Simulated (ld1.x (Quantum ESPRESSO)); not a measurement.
**Tm: ultrasoft pseudisation with PBEsol, scalar-relativistic reference atom.**

```json
{"Element": "Tm (Z = 69)", "Generator": "ld1.x (Quantum ESPRESSO) 7.5", "Type": "ultrasoft", "Functional": "PBEsol", "Relativity": "scalar-relativistic", "Frozen core": "[Kr] 4d10 4f13", "Valence charge": "10", "Reference configuration": "5s2 5p6 5d0 6s2 6p0", "Partial waves": "5s (bound): rcut 1.95, rcutus 2.30 bohr; 6s (bound): rcut 1.95, rcutus 2.30 bohr; 5p (bound): rcut 1.95, rcutus 2.10 bohr; 6p (bound, empty): rcut 1.95, rcutus 2.10 bohr; 5d (bound, empty): rcut 2.30, rcutus 2.85 bohr; 5d channel at 0.25 Ry: rcut 2.30, rcutus 2.85 bohr", "Local potential": "all-electron potential smoothed inside 1.85 bohr (lloc = -1)", "Core correction": "none", "Augmentation charge": "PSQ, radius 2.05 bohr"}
```

Is the overlap operator S = 1 + Σ q|β⟩⟨β| positive definite (Bessel basis up to 400 Ry)?

No: its lowest eigenvalue is -0.026, in the p channel, so the generalised eigenproblem breaks down once the basis is large enough.

Its largest configuration-test error is -113 meV (5s2 5p6 5d0 6s0 6p0). Test run stopped at test 4 of 7 (negative rho).

The ghost test of this file was not conclusive. Its overlap operator is not positive definite in a basis up to 400 Ry (lowest eigenvalue p -0.03), so the file is unfit for use: the generalised eigenproblem breaks down once the basis is large enough, and its test numbers describe a broken file.

The calculation behind this took 3.6 s (wall time) on one thread (processor not recorded).
